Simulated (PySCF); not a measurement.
CH10N2Si3, SMILES C[Si@H]1N[Si@@H](N)[SiH2]1.

Geometry optimised at PBE0-D3(BJ)/def2-SVP. The structure was generated by enumeration; whether it is a known compound was not checked. One conformer was computed; it need not be the lowest.

Two levels are set side by side: PBE/def2-TZVP (PySCF) and r2SCAN/def2-TZVP (PySCF). Same geometry, gas phase. Differences are taken from unrounded values.

```csv
quantity,r2SCAN,PBE,PBE minus r2SCAN
orbital gap (eV),4.93,4.48,-0.45
highest occupied level (eV),-5.65,-5.42,0.22
lowest empty level (eV),-0.72,-0.95,-0.23
dipole moment (D),1.81,1.82,0.01
```

Rough cost on one machine, each run with all the roots and properties that it gave: r2SCAN against PBE about 2 times.
